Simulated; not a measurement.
Calculated with an electronic-structure code (gas phase, PBE0-D4/def2-TZVP geometries, no zero-point term in ΔE). CBS: MP2 limit from def2 TZ/QZ plus the TZ coupled-cluster correction, frozen cores. This one scheme is used for every species. Functionals use def2-TZVPP. One conformer a species, not always the lowest.

`[SiH3][CH]1[NH][AlH]1` + `CC[SiH2]F` → `F[SiH2]C[SiH3]` + `C[CH]1[NH][AlH]1`  (redistribution)

`[SiH3][CH]1[NH][AlH]1`:

Cartesian coordinates in Å:
```
Si 0.711 1.109 -0.658
C 0.087 0.002 0.690
N 0.004 -1.484 0.370
Al -1.605 -0.898 0.503
H 0.629 2.542 -0.255
H 2.124 0.825 -1.055
H -0.124 0.919 -1.883
H 0.471 0.230 1.689
H 0.837 -2.003 0.154
H -3.134 -1.242 0.445
```

`CC[SiH2]F`:

Cartesian coordinates in Å:
```
C -1.322 -0.106 -0.510
C 0.157 -0.487 -0.495
Si 1.147 0.380 0.818
F 1.061 1.967 0.586
H -1.454 0.963 -0.692
H -1.865 -0.643 -1.291
H -1.803 -0.338 0.444
H 0.278 -1.565 -0.331
H 0.620 -0.279 -1.466
H 0.600 0.109 2.173
H 2.582 0.000 0.764
```

`F[SiH2]C[SiH3]`:

Cartesian coordinates in Å:
```
F -0.549 -1.223 -1.902
Si 0.244 -1.478 -0.532
C 0.726 0.152 0.208
Si -0.677 1.379 0.430
H -0.662 -2.220 0.378
H 1.428 -2.310 -0.862
H 1.165 -0.052 1.193
H 1.511 0.613 -0.401
H -1.183 1.834 -0.889
H -1.793 0.741 1.179
H -0.211 2.564 1.198
```

`C[CH]1[NH][AlH]1`:

Z-matrix (Å, degrees):
```
C
C 1 1.508
H 1 1.094 2 110.9
H 1 1.099 2 111.3 3 119.3
H 1 1.094 2 112.0 3 -120.7
N 2 1.504 1 116.3 3 172.0
Al 2 1.930 1 126.3 3 102.9
H 2 1.095 1 110.9 3 -56.9
H 6 1.007 2 120.6 1 61.6
H 7 1.573 2 167.4 1 -71.5
```

```csv
species,PBE0 energy (Eh)
`[SiH3][CH]1[NH][AlH]1`,-628.03733
`CC[SiH2]F`,-469.59280
`F[SiH2]C[SiH3]`,-720.89653
`C[CH]1[NH][AlH]1`,-376.73859
```

Question: Work out ΔE.

Answer: ΔE = (-720.89653) + (-376.73859) − (-628.03733) − (-469.59280) = -0.00499 Eh = -13.1 kJ/mol. CCSD(T)/CBS gives -12.9 kJ/mol.

Largest T1 diagnostic among the species: 0.014.

Wall times of runs on species here (10 to 11 atoms): PBE0-D4/def2-TZVPP single point (4 runs), 2 to 3.1 s each on 2 to 4 threads; PBE0-D4/def2-TZVP vibrational analysis (3 runs), 91 s to 2.3 min each on 2 threads, plus one NVIDIA H100 GPU for one of the runs. They ran on various AMD EPYC, Arm Neoverse and Intel Xeon processors. The hosts and some GPUs were shared, so the times are rough. The program was a development build.
